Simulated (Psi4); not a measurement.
bromine (Br$_{2}$), singlet, geometry from GFN2-xTB.

The Psi4 input:
```
memory 2 GB

molecule {
0 1
Br   -0.00000000   -0.00000000   -1.14058940
Br    0.00000000    0.00000000    1.14058940
}

set {
  basis def2-sv(p)
}

energy('pbe')
print_variables()
```

Q: What does this run give for the total energy, number of basis functions, dipole moment, nuclear repulsion energy?

A: 
| Item | Result |
|---|---|
| total energy | -5146.9033 Eh |
| number of basis functions | 64 |
| dipole moment | 0.00 D |
| nuclear repulsion energy | 284.1698 Eh |
